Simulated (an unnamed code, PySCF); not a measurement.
C₄H₁₀BCl (SMILES CC(C)(C)BCl), singlet, geometry from GFN2-xTB, with bond 2-1 at 1.8 times its length. Base run: CASSCF(4,4)/STO-3G run with PySCF.

The PySCF input:
```python
from pyscf import gto, scf, mcscf
import numpy

mol = gto.Mole()
mol.atom = '''
    B    -0.177280    0.242545   -0.986198
    Cl    2.630920   -0.218467   -2.049794
    H    -0.983395    0.657698   -1.732797
    C    -0.536852   -0.010620    0.551355
    C    -1.938433   -0.624521    0.697285
    C     0.470384   -0.907934    1.282383
    C    -0.544983    1.370827    1.240517
    H    -2.196631   -0.729590    1.749443
    H    -1.974498   -1.608751    0.235902
    H    -2.686324    0.003695    0.219970
    H     0.496929   -1.898454    0.833024
    H     1.471261   -0.485707    1.233469
    H     0.193564   -1.014440    2.329864
    H     0.437516    1.834552    1.187036
    H    -1.265069    2.034614    0.767640
    H    -0.815776    1.257886    2.288636
'''
mol.basis = 'sto-3g'
mol.charge = 0
mol.spin = 0
mol.verbose = 4
mol.build()

mf = scf.RHF(mol)
mf.kernel()
mc = mcscf.CASSCF(mf, 4, 4)
mc.fix_spin_(ss=0.0)
mc.kernel()
occ = numpy.linalg.eigvalsh(mc.fcisolver.make_rdm1(mc.ci, mc.ncas, mc.nelecas))[::-1]
ss = mc.fcisolver.spin_square(mc.ci, mc.ncas, mc.nelecas)[0]
print('natural occupations', occ.round(4), ' <S^2>', round(ss, 4))
```

Programs used: unnamed code, PySCF; a row that names a program was run with it.

The base run was repeated with changes; each row names its change, and settings that it needs were set with it.

```
change                                            ΔE vs base (kcal/mol)                      natural occupations  <S^2> of the state
------------------------------------------------  ---------------------  ---------------------------------------  ------------------
base                                                              0.000                      1.98 1.61 0.39 0.02                0.00
fix_spin_ = off                                                   0.000                      1.98 1.61 0.39 0.02                0.00
active space = 6 electrons, 7 orbitals                           -12.80       1.98 1.98 1.62 0.38 0.02 0.02 0.01                0.00
conv_tol = 1e-5                                                   0.000                      1.98 1.61 0.39 0.02                0.00
correction = SC-NEVPT2                                       (withheld)                      1.98 1.61 0.39 0.02                0.00
solver = newton                                              (withheld)                               (withheld)                0.00
active space = 8 electrons, 8 orbitals                           -22.87  1.98 1.98 1.98 1.63 0.38 0.02 0.02 0.02                0.00
orbitals = fixed (CASCI); correction = SC-NEVPT2             (withheld)                               (withheld)                0.00
active space = 10 electrons, 8 orbitals                           -5.62  2.00 2.00 2.00 1.98 1.62 0.38 0.02 0.01                0.00
start = MP2 natural orbitals                                     -0.546                      1.98 1.60 0.40 0.02                0.00
code = unnamed                                                    -0.523                                        -                   -
```

### Question
Fill in the missing entries.

### Answer

- correction = SC-NEVPT2, ΔE vs base (kcal/mol): -140.8
- solver = newton, ΔE vs base (kcal/mol): 5.36
- solver = newton, natural occupations: 1.99 1.60 0.40 0.01
- orbitals = fixed (CASCI); correction = SC-NEVPT2, ΔE vs base (kcal/mol): -138.4
- orbitals = fixed (CASCI); correction = SC-NEVPT2, natural occupations: 2.00 1.68 0.32 0.00

Active orbitals are taken around the Fermi level unless the row says otherwise; CASSCF can end in different local minima, and two programs can end on different orbitals. State-averaged rows give the lowest state.
